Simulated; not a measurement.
Values are calculated unless marked as measured or tabulated.
All-electron atom: Os+ in [Xe] 4f14 5d6 6s1. Level of theory: scalar-relativistic Kohn-Sham, PBEsol, spin-polarised, spherical densities, point nucleus; open shells are filled with parallel spins first (spin-orbit coupling, left out, can overturn this in heavy ions) (a radial shooting solver on a logarithmic mesh with Libxc functionals).

Normalised radial functions P(r) = r R(r), r in bohr:

| r | 5d up | 6s up | 6p up |
|---|---|---|---|
| 0.001965 | 0.0000 | 0.0396 | 0.0018 |
| 0.002684 | 0.0001 | 0.0480 | 0.0030 |
| 0.003667 | 0.0002 | 0.0567 | 0.0050 |
| 0.00497 | 0.0004 | 0.0641 | 0.0081 |
| 0.00679 | 0.0010 | 0.0686 | 0.0132 |
| 0.009276 | 0.0023 | 0.0665 | 0.0211 |
| 0.01267 | 0.0052 | 0.0534 | 0.0326 |
| 0.01731 | 0.0114 | 0.0253 | 0.0478 |
| 0.02346 | 0.0237 | -0.0172 | 0.0646 |
| 0.03206 | 0.0475 | -0.0681 | 0.0782 |
| 0.04379 | 0.0887 | -0.1041 | 0.0771 |
| 0.05983 | 0.1494 | -0.0917 | 0.0473 |
| 0.08174 | 0.2170 | -0.0094 | -0.0163 |
| 0.1117 | 0.2502 | 0.1072 | -0.0892 |
| 0.1513 | 0.1869 | 0.1504 | -0.1104 |
| 0.2067 | -0.0126 | 0.0304 | -0.0284 |
| 0.2824 | -0.2685 | -0.1702 | 0.1137 |
| 0.3859 | -0.3736 | -0.1928 | 0.1599 |
| 0.5271 | -0.1694 | 0.0648 | 0.0117 |
| 0.7202 | 0.2635 | 0.3277 | -0.2086 |
| 0.976 | 0.6575 | 0.2560 | -0.2682 |
| 1.333 | 0.8214 | -0.1552 | -0.0686 |
| 1.822 | 0.7200 | -0.5754 | 0.2754 |
| 2.489 | 0.4779 | -0.7016 | 0.5447 |
| 3.4 | 0.2347 | -0.5129 | 0.5829 |
| 4.645 | 0.0793 | -0.2344 | 0.4126 |
| 6.295 | 0.0174 | -0.0659 | 0.1976 |
| 8.6 | 0.0019 | -0.0090 | 0.0545 |
| 11.75 | 0.0001 | -0.0005 | 0.0077 |

5d up: eigenvalue -15.239 eV, 2 radial nodes at r = 0.204, 0.602 bohr, <r> = 1.75 bohr, 90 % of the charge inside 2.72 bohr. 6s up: eigenvalue -14.052 eV, 5 radial nodes at r = 0.0210, 0.0839, 0.217, 0.495, 1.20 bohr, <r> = 2.72 bohr, 90 % of the charge inside 3.95 bohr. 6p up (empty): eigenvalue -7.598 eV, 4 radial nodes at r = 0.0763, 0.220, 0.536, 1.43 bohr, <r> = 3.59 bohr, 90 % of the charge inside 5.31 bohr.

Cost: the run behind this took 0.48 s (wall time) on one thread of Arm Neoverse N1. The host was shared with other jobs.
